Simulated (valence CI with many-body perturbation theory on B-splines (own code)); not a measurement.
## Energy levels of Md³⁰⁺

Level of theory: configuration interaction combined with many-body perturbation theory (CI+MBPT): three valence electrons over a frozen Dirac-Fock core [Xe] 4f14, radial functions for each j: 7 s, 7 p, 8 d, 6 f, 4 g, 1 h, with the one-electron correlation potential Σ1, the two-electron term Σ2, the three-electron term Σ3, Breit, model QED; selected CI, second order for the rest, scaled by the run's own slope (own B-spline code, finite nucleus).

No measured spectrum was set against this ion. As an estimate, large intervals hold to a few tenths of a per cent, small ones and those within an open d or f shell to about a per cent. The list stops below the first excitations out of the core.

Levels 1 to 19 of 19, with energies above the lowest level, (5d3/2^3) J=3/2. "Leading %" is the weight of the configuration and term that name the level; weights of strongly mixed levels are sums over their largest components and can fall short. In the jj column 3d3/2^4 stands for four electrons in 3d with j = 3/2. Lifetimes count E1, E2, E3, M1 and M2 decay at the calculated energies, and are blank where another channel may lead or the interval is too uncertain; long ones can be off by a factor of two.

| No. | Configuration | Term | J | E (cm⁻¹) | Leading % | Lifetime | Leading jj |
| --- | --- | --- | --- | --- | --- | --- | --- |
| 1 | 5d³ | ⁴F | 3/2 | 0 | 44 |  | 5d3/2^3 (99 %) |
| 2 | 5d³ | ⁴F | 5/2 | 147810 | 81 | 13.3 μs | 5d3/2^2 5d5/2 (99 %) |
| 3 | 5d³ | ⁴P | 3/2 | 159630 | 38 | 16.9 μs | 5d3/2^2 5d5/2 (99 %) |
| 4 | 5d³ | ²G | 7/2 | 170680 | 50 | 3.70 ms | 5d3/2^2 5d5/2 (98 %) |
| 5 | 5d³ | ²H | 9/2 | 171240 | 48 |  | 5d3/2^2 5d5/2 (99 %) |
| 6 | 5d³ | ⁴P | 1/2 | 171320 | 57 | 44.4 μs | 5d3/2^2 5d5/2 (100 %) |
| 7 | 5d³ | ²D | 5/2 | 219930 | 45 | 132 μs | 5d3/2^2 5d5/2 (97 %) |
| 8 | 5d³ | ⁴F | 7/2 | 315280 | 68 | 7.38 μs | 5d3/2 5d5/2^2 (99 %) |
| 9 | 5d³ | ⁴F | 9/2 | 326380 | 50 | 12.7 μs | 5d3/2 5d5/2^2 (98 %) |
| 10 | 5d³ | ⁴P | 3/2 | 334740 | 40 | 6.41 μs | 5d3/2 5d5/2^2 (100 %) |
| 11 | 5d³ | ²P | 1/2 | 340970 | 57 | 9.68 μs | 5d3/2 5d5/2^2 (100 %) |
| 12 | 5d³ | ⁴P | 5/2 | 342860 | 44 | 11.8 μs | 5d3/2 5d5/2^2 (97 %) |
| 13 | 5d³ | ²H | 11/2 | 347020 | 100 | 31.6 μs | 5d3/2 5d5/2^2 (100 %) |
| 14 | 5d³ | ²D | 5/2 | 362780 | 45 | 19.9 μs | 5d3/2 5d5/2^2 (98 %) |
| 15 | 5d³ | ²F | 7/2 | 363990 | 77 | 24.6 μs | 5d3/2 5d5/2^2 (99 %) |
| 16 | 5d³ | ²D | 3/2 | 405530 | 81 | 12.6 μs | 5d3/2 5d5/2^2 (97 %) |
| 17 | 5d³ | ²G | 9/2 | 493320 | 49 | 6.29 μs | 5d5/2^3 (99 %) |
| 18 | 5d³ | ²P | 3/2 | 519930 | 43 | 5.99 μs | 5d5/2^3 (97 %) |
| 19 | 5d³ | ²D | 5/2 | 542210 | 59 | 5.00 μs | 5d5/2^3 (98 %) |

The ionisation energy to 5d² ³F2 of the next ion comes out as 921.75 eV (NIST: 920 ± 4 eV (theoretical)). All 19 levels together are meant to be complete up to 822920 cm⁻¹.

Cost: the run behind this took 62 s on one thread of Intel Xeon at 2.3 GHz. The host was shared with other jobs, which can slow a run.
